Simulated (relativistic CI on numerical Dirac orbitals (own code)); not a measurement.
## One change at a time: Hs⁸⁶⁺

Base calculation: Dirac-Coulomb-Breit CI, orbitals from a KLI potential per configuration, model QED (radiative potential, 1s self-energy scaled to tabulated hydrogen-like ionisation energies), unscaled Slater integrals.

Configuration list (outside the closed core [Ne]): 3s²3p⁶3d⁴, 3s²3p⁵3d⁵, 3s²3p⁴3d⁶, 3s3p⁶3d⁵, 3p⁶3d⁶, 3s3p⁵3d⁶, 3s²3p⁶3d³4s, 3s²3p⁶3d³4p, 3s²3p⁶3d³4d, 3s²3p⁵3d⁴4s, 3s²3p⁶3d³4f, 3s²3p⁶3d²4s², 3s²3p⁶3d²4s4p, 3s²3p⁶3d²4s4d, 3s²3p⁶3d³5s, 3s²3p⁶3d²4p². Levels of other configurations are missing.

Variants: (1) valence Slater integrals scaled by 0.9; (2) Breit term removed; (3) only the first configuration. Shifts of the energy above 3s²3p⁶3d⁴ ³P0, in eV, for the lowest level and the first level of each name with at least 55 % of one term (blank where a level changes its place among those of its configuration and J or its character, or is not in the variant):

```csv
Level,Base,Δ(1),Δ(2),Δ(3)
3s²3p⁶3d⁴ ³P0,0.00,0.00,0.00,0.00
3s²3p⁶3d⁴ ⁵D2,836.04,+1.33,+15.66,-2.01
3s²3p⁶3d⁴ ⁵D0,838.38,+1.37,+14.19,-1.45
3s²3p⁶3d⁴ ³H5,846.46,-0.47,+23.37,-2.61
3s²3p⁶3d⁴ ¹I6,848.77,-1.12,+27.39,-2.93
3s²3p⁶3d⁴ ³F4,897.29,-4.98,+19.01,-1.14
3s²3p⁶3d⁴ ¹S0,954.53,-9.69,+12.48,+1.11
3s²3p⁶3d⁴ ³H6,1275.36,-0.94,+33.55,-3.18
3s²3p⁶3d⁴ ³G5,1276.82,-0.72,+30.41,-2.69
3s²3p⁶3d⁴ ³P1,1323.80,-4.38,+21.16,-0.80
3s²3p⁵3d⁵ ³P°0,1409.87,-2.31,+17.69,
```

At this charge energies of transitions that change n are usually good to better than 1 %, and those within a shell (Δn = 0) to a few per cent.

Ionisation energy from the two ground configurations alone: base 12904.3 eV; Breit term removed 12925 eV. The NIST ASD value (theoretical) is 12910 eV.

LS names give the leading component of a level, which can be under half, so a name can repeat, a term be missing and a line seem to break the LS rules.

Timing: 4 timed runs behind this took 0.06 to 1.7 s of wall time each, on one thread (processor not recorded).
